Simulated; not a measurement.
C3H10O2Si (`CCO[SiH2]OC`). Total charge 0; spin multiplicity 1.

Z-matrix (Å, degrees):
```
C
C 1 1.508
H 1 1.093 2 110.4
H 1 1.092 2 110.6 3 120.1
H 1 1.092 2 110.5 3 -120.0
O 2 1.417 1 109.5 3 179.0
H 2 1.098 1 110.3 3 -59.8
H 2 1.097 1 110.4 3 58.5
Si 6 1.636 2 123.7 1 161.0
O 9 1.637 6 113.7 2 67.0
H 9 1.483 6 110.5 2 -49.9
H 9 1.483 6 104.5 2 -172.6
C 10 1.409 9 123.4 6 66.1
H 13 1.097 10 111.7 9 45.9
H 13 1.095 10 111.2 9 -75.3
H 13 1.091 10 108.4 9 165.3
```

Task: List the harmonic frequencies (cm⁻¹, unscaled) at PBE0-D4/def2-TZVP. (Best estimate.)

Result: the program gave: 24, 53, 78, 101, 165, 220, 266, 316, 419, 686, 739, 783, 802, 813, 927, 943, 986, 1124, 1150, 1155, 1181, 1183, 1218, 1316, 1392, 1422, 1474, 1482, 1490, 1493, 1499, 1514, 2236, 2240, 3008, 3016, 3047, 3055, 3080, 3120, 3134, 3139.

Task: Is this a minimum?

Result: Yes, all 42 modes are real.

Task: Give the ideal-gas thermochemistry at 298.15 K and 1 bar (rigid rotor, harmonic oscillator; point group C1, symmetry number 1).

Result: Zero-point energy 343.9 kJ/mol; H(298) − E = 370.3 kJ/mol; entropy 403.2 J/(mol·K), of which translation 167.0, rotation 116.3, vibration 119.8; G(298) − E = 250.1 kJ/mol. Modes under 100 cm⁻¹ are hindered rotations or soft bends, so the harmonic entropy is rough.

Wall-clock times of runs on this molecule (16 atoms): PBE0-D4/def2-TZVP relaxation, 42 s; PBE0-D4/def2-TZVP vibrational analysis, 77 s. They ran on one NVIDIA H100 GPU, with 3 threads (processor not recorded). Some GPUs were shared, and the program was a development build.
